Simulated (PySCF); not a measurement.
## fac-Mn(NCS)(CO)3(H2AsCH2CH2AsH2) (SMILES [O+]#[C-]->[Mn]1(<-[C-]#[O+])(<-[C-]#[O+])([N]=C=S)<-[AsH2]CC[AsH2]->1)

Cartesian coordinates in Å; atom numbers follow the order of the lines, from 1:
```xyz
22

Mn   -1.005   -0.972   -0.397
N    -0.588   -0.582    1.457
C    -0.484   -0.560    2.639
S    -0.255   -0.428    4.188
C    -1.193   -1.152   -2.161
O    -1.316   -1.282   -3.295
As    1.569   -0.845   -0.458
C     2.013    1.092   -0.485
C     0.995    1.908    0.309
As   -0.842    1.555   -0.351
H     2.259   -1.208    0.807
H     2.764   -1.261   -1.273
H     3.029    1.243   -0.098
H     2.001    1.406   -1.540
H     1.019    1.616    1.367
H     1.213    2.982    0.244
H    -1.565    2.358    0.664
H    -0.907    2.691   -1.345
C    -2.775   -0.967   -0.144
O    -3.908   -0.977    0.019
C    -1.005   -2.742   -0.152
O    -1.018   -3.876    0.003
```

Theory: GIAO BP86/def2-SVP (def2-TZVP on Mn) magnetisability, rotational g tensor and spin-rotation constants, non-relativistic, gas phase (PySCF). Geometry: GFN2-xTB.

The calculation is non-relativistic, which matters for the atoms heavier than Zn.

What are the magnetisability and the molar susceptibility?

Isotropic -2611 × 10⁻³⁰ J/T², or -157.2 × 10⁻⁶ cm³/mol; principal values -2931, -2481, -2421 × 10⁻³⁰ J/T², anisotropy 483 × 10⁻³⁰ J/T² (root of half the summed squared differences of the principal values). The susceptibility is in cgs units.

Split it along the inertial axes a, b, c into diamagnetic and paramagnetic parts about the centre of mass, with the quadrupole moment.


```csv
axis,χ (10⁻⁶ cm³/mol),diamagnetic (10⁻⁶ cm³/mol),paramagnetic (10⁻⁶ cm³/mol),summed x² of all electrons (Å²),quadrupole Θ (D Å)
a,-175.0,-3342.2,3167.2,516.6,-24.18
b,-150.8,-3624.3,3473.5,450.1,+9.55
c,-145.9,-4101.4,3955.5,337.7,+14.63
```
Anisotropies 2χaa − χbb − χcc = -53.3 and 2χbb − χaa − χcc = +19.2 × 10⁻⁶ cm³/mol. Θ is traceless in Buckingham's convention.

And the rotational g tensor?


```csv
axis,rotational constant (GHz),g,nuclear part,electronic part
a,0.3420,-0.0049,0.5039,-0.5088
b,0.3132,-0.0110,0.5001,-0.5111
c,0.2813,-0.0109,0.5118,-0.5227
```
Asymmetric top; isotopes 75As, 12C, 1H, 55Mn, 14N, 16O, 32S; no vibrational averaging.

The PySCF run behind this (22 atoms in its input) took 6.9 min on one thread of Intel Xeon Platinum 8488C, with a peak memory of 2.1 GiB. The host was shared with other jobs, which can slow a run.
